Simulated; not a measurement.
Two members of one family (Ln(fmdH)3), computed with an electronic-structure code in the gas phase; def2 core potentials for Ce, Pr, no spin–orbit coupling. The two geometries come from different levels. HOMO and LUMO are taken over both spins. With an open 4f shell the SCF may have ended above the lowest state. The structures are stationary points that may keep the symmetry of their start.

First: Ce(fmdH)3 (doublet, charge 0, r2SCAN-D4/def2-SVP geometry).

Cartesian coordinates in Å:
```
Ce 0.006 -0.006 0.000
N 2.404 -0.341 0.553
C 2.409 0.651 1.434
N 1.294 1.339 1.643
H 3.302 -0.807 0.459
H 3.339 0.904 1.990
H 1.393 2.076 2.333
N -0.762 -2.324 -0.465
C -1.475 -2.383 0.653
N -1.483 -1.341 1.473
H -0.819 -3.165 -1.030
H -2.060 -3.297 0.899
H -2.057 -1.476 2.299
N 0.128 0.966 -2.283
C -0.935 1.734 -2.086
N -1.565 1.682 -0.920
H 0.543 1.072 -3.204
H -1.295 2.413 -2.890
H -2.365 2.305 -0.860
```

```
              level  HOMO (eV)  LUMO (eV)  gap (eV)
    PBE-D4/def2-SVP      -2.30      -1.64      0.65
   PBE-D4/def2-TZVP      -2.61      -1.95      0.66
r2SCAN-D4/def2-TZVP      -2.71      -1.38      1.33
   PBE0-D4/def2-SVP      -5.14       0.48      5.62
  PBE0-D4/def2-TZVP      -5.41       0.26      5.67
```

Metal–donor distances: 6 × N 2.48 Å.

Second: Pr(fmdH)3 (triplet, charge 0, PBE-D4/def2-SVP geometry).

```xyz
19

Pr    0.007    0.000   -0.009
N     1.165    0.187    2.165
C     0.810    1.461    2.328
N     0.102    2.052    1.368
H     1.696   -0.201    2.948
H     1.095    2.020    3.257
H    -0.143    3.024    1.570
N    -0.978   -2.262    0.157
C    -2.227   -1.797    0.136
N    -2.416   -0.484    0.018
H    -0.914   -3.276    0.261
H    -3.099   -2.495    0.219
H    -3.398   -0.203    0.019
N     1.928   -0.405   -1.486
C     1.419    0.338   -2.468
N     0.235    0.918   -2.277
H     2.837   -0.819   -1.701
H     1.973    0.471   -3.432
H    -0.095    1.472   -3.069
```

Q: What does the change do? Estimate second minus first.

A: 
```
              level  Δ HOMO (eV)  Δ LUMO (eV)  Δ gap (eV)
    PBE-D4/def2-SVP        -1.05        -1.12       -0.07
   PBE-D4/def2-TZVP        -1.05        -1.11       -0.06
r2SCAN-D4/def2-TZVP        -1.46        -1.34        0.11
   PBE0-D4/def2-SVP        -0.67        -0.85       -0.18
  PBE0-D4/def2-TZVP        -0.62        -0.89       -0.27
```

Metal–donor distances: 6 × N 2.46 to 2.47 Å.

Wall time of the runs with 19 atoms in the input: PBE-D4/def2-SVP single point (2 runs), 43 s each; PBE-D4/def2-SVP relaxation, 78 s; PBE0-D4/def2-SVP single point (2 runs), 73 s to 2 min each; PBE-D4/def2-TZVP single point (2 runs), 1.7 to 1.9 min each; r2SCAN-D4/def2-TZVP single point (2 runs), 3.2 to 5.3 min each; PBE0-D4/def2-TZVP single point (2 runs), 2.7 to 9.6 min each; r2SCAN-D4/def2-SVP relaxation, 12 min. They ran on 4 threads of Arm Neoverse V1 or Arm Neoverse V2. Launch command: `dft run in.yaml --threads 4 --pin off --events-out ev --progress --plain --max-ram 6963MiB`. Each time covers all that its run computed. The hosts were shared, so the times are rough. The program was a development build.
